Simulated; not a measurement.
The seaborgium anion Sg- inside a hard spherical wall (all orbitals vanish at R), configuration held at [Rn] 5f14 6d5 7s2 and not refilled when levels cross. Calculated with a radial shooting solver on a logarithmic mesh with Libxc functionals: scalar-relativistic Kohn-Sham, PBE, spin-polarised, spherical densities, finite nucleus; open shells are filled with parallel spins first (spin-orbit coupling, left out, can overturn this in heavy ions); Fermi nuclear charge, rms radius 5.97 fm (estimated from 0.836 A^(1/3) + 0.57 fm). Eigenvalues in eV for spin up, with the zero of energy where the potential of the charges vanishes at infinity; a dash marks a level that is unbound or too diffuse for the functional's potential to be trusted. A positive occupied level is held by the wall or, in an anion where self-interaction has pushed it up, behind a barrier. The pressure on the wall is -dE/dV.

\begin{tabular}{lrrrrrrrrr}
R (bohr) & E (hartree) & kinetic (hartree) & e(6p) & e(5f) & e(7s) & e(6d) & e(7p, empty) & e(7d, empty) & pressure (GPa) \\ \hline
8 & -40454.4882 & 51249.377 & -32.656 & -21.386 & -0.772 & 2.879 & 4.617 & 9.880 & 0.623 \\
7 & -40454.4607 & 51249.516 & -31.824 & -20.528 & -0.146 & 3.594 & 5.768 & 12.753 & 2.02 \\
3.5 & -40452.5905 & 51256.930 & -16.677 & -3.749 & 19.411 & 19.505 & 37.452 & 66.202 & 495 \\
3 & -40450.5459 & 51264.952 & -8.775 & 5.369 & 35.643 & 29.883 & 61.682 & 99.762 & 1610 \\
2 & -40428.0573 & 51351.059 & 44.238 & 57.930 & 166.35 & 103.11 & 231.39 & 307.05 & 35800 \\
1.5 & -40356.8808 & 51601.028 & 172.02 & 150.99 & 460.05 & 270.27 & 577.10 & 693.30 & 300000 \\
\end{tabular}

Time and hardware: 6 timed runs behind this needed 0.43 to 0.5 s of wall time each (median 0.46 s), on one thread (processor not recorded).
